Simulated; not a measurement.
Pm V, configuration [Kr] 4d10 4f4 5s1 5p6 (not the ground configuration). All-electron calculation, Dirac Kohn-Sham, revPBE, spin-unpolarised, spherical densities, finite nucleus; open shells are shared between the two j in proportion to 2j + 1; Fermi nuclear charge, rms radius 4.962 fm. Program: a radial shooting solver on a logarithmic mesh with Libxc functionals.

Radial electron density D(r) = 4 pi r^2 rho(r):

```
   r/bohr * D(r) (the largest magnitude, 106, reaches the edge; | marks zero)
  0.00165 |   *
  0.00189 |    *
 0.002165 |     *
 0.002481 |       *
 0.002865 |        *
 0.003283 |          *
 0.003761 |             *
 0.004343 |               *
 0.004976 |                  *
 0.005701 |                      *
 0.006584 |                         *
 0.007543 |                             *
 0.008642 |                                *
 0.009901 |                                    *
  0.01143 |                                       *
   0.0131 |                                         *
  0.01501 |                                          *
  0.01733 |                                          *
  0.01986 |                                         *
  0.02275 |                                       *
  0.02628 |                                      *
   0.0301 |                                     *
  0.03449 |                                     *
  0.03951 |                                       *
  0.04563 |                                           *
  0.05228 |                                                *
   0.0599 |                                                    *
  0.06917 |                                                      *
  0.07925 |                                                     *
   0.0908 |                                                  *
   0.1049 |                                            *
   0.1201 |                                         *
   0.1376 |                                        *
   0.1577 |                                           *
   0.1821 |                                              *
   0.2086 |                                               *
    0.239 |                                           *
   0.2761 |                                  *
   0.3163 |                         *
   0.3624 |                   *
   0.4185 |                  *
   0.4794 |                    *
   0.5493 |                     *
   0.6293 |                    *
   0.7268 |                *
   0.8327 |           *
    0.954 |       *
    1.102 |     *
    1.262 |    *
    1.446 |   *
     1.67 |  *
    1.913 | *
    2.192 |*
    2.511 |*
      2.9 *
    3.323 *
    3.807 *
    4.397 *
    5.037 *
```

D(r) has 4 maxima, at r = 0.0163, 0.0714, 0.200, 0.554 bohr, and minima at 0.0313, 0.132, 0.402 bohr, inside which lie 2.02, 11.22, 29.21 electrons.

Cost: the calculation behind this took 0.18 s (wall time) on one thread (processor not recorded).
